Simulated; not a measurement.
Results of a calculation; reference values are marked as such.
Species: La II. Configuration: [Xe] 5d2. Level of theory: scalar-relativistic Kohn-Sham, PBE, spin-polarised, spherical densities, finite nucleus; open shells are filled with parallel spins first (spin-orbit coupling, left out, can overturn this in heavy ions); Fermi nuclear charge, rms radius 4.855 fm (a radial shooting solver on a logarithmic mesh with Libxc functionals).

Normalised radial functions P(r) = r R(r), r in bohr:

| r | 5s up | 5p down |
|---|---|---|
| 0.002144 | 0.0612 | 0.0024 |
| 0.002476 | 0.0683 | 0.0031 |
| 0.002882 | 0.0764 | 0.0041 |
| 0.003329 | 0.0846 | 0.0052 |
| 0.003875 | 0.0937 | 0.0068 |
| 0.004475 | 0.1027 | 0.0087 |
| 0.00521 | 0.1123 | 0.0113 |
| 0.006017 | 0.1211 | 0.0144 |
| 0.007004 | 0.1298 | 0.0186 |
| 0.008089 | 0.1369 | 0.0235 |
| 0.009417 | 0.1425 | 0.0301 |
| 0.01088 | 0.1452 | 0.0379 |
| 0.01266 | 0.1442 | 0.0479 |
| 0.01462 | 0.1386 | 0.0594 |
| 0.01702 | 0.1266 | 0.0739 |
| 0.01966 | 0.1082 | 0.0899 |
| 0.02289 | 0.0806 | 0.1090 |
| 0.02643 | 0.0461 | 0.1288 |
| 0.03077 | 0.0014 | 0.1506 |
| 0.03554 | -0.0475 | 0.1707 |
| 0.04137 | -0.1028 | 0.1891 |
| 0.04778 | -0.1542 | 0.2009 |
| 0.05562 | -0.2002 | 0.2036 |
| 0.06423 | -0.2283 | 0.1930 |
| 0.07478 | -0.2323 | 0.1638 |
| 0.08636 | -0.2045 | 0.1166 |
| 0.1005 | -0.1377 | 0.0457 |
| 0.1161 | -0.0412 | -0.0375 |
| 0.1352 | 0.0839 | -0.1333 |
| 0.1561 | 0.2046 | -0.2175 |
| 0.1817 | 0.3046 | -0.2805 |
| 0.2099 | 0.3440 | -0.2970 |
| 0.2443 | 0.3025 | -0.2532 |
| 0.2822 | 0.1779 | -0.1498 |
| 0.3285 | -0.0247 | 0.0124 |
| 0.3794 | -0.2410 | 0.1880 |
| 0.4417 | -0.4299 | 0.3518 |
| 0.5101 | -0.5108 | 0.4416 |
| 0.5938 | -0.4485 | 0.4290 |
| 0.6858 | -0.2468 | 0.3028 |
| 0.7983 | 0.0737 | 0.0674 |
| 0.922 | 0.4087 | -0.2093 |
| 1.073 | 0.7125 | -0.4977 |
| 1.24 | 0.8945 | -0.7149 |
| 1.443 | 0.9472 | -0.8456 |
| 1.667 | 0.8741 | -0.8621 |
| 1.94 | 0.7078 | -0.7793 |
| 2.241 | 0.5167 | -0.6382 |
| 2.609 | 0.3280 | -0.4656 |
| 3.013 | 0.1888 | -0.3132 |
| 3.507 | 0.0918 | -0.1849 |
| 4.05 | 0.0400 | -0.0998 |
| 4.715 | 0.0140 | -0.0452 |
| 5.445 | 0.0043 | -0.0184 |
| 6.339 | 0.0010 | -0.0059 |
| 7.321 | 0.0002 | -0.0017 |
| 8.523 | 0.0000 | -0.0004 |
| 9.843 | 0.0000 | -0.0001 |

5s up: eigenvalue -42.887 eV, 4 radial nodes at r = 0.0309, 0.122, 0.323, 0.773 bohr, <r> = 1.57 bohr, 90 % of the charge inside 2.26 bohr. 5p down: eigenvalue -25.774 eV, 3 radial nodes at r = 0.109, 0.325, 0.828 bohr, <r> = 1.81 bohr, 90 % of the charge inside 2.64 bohr.

Timing: the calculation behind this needed 0.25 s on one thread (processor not recorded).
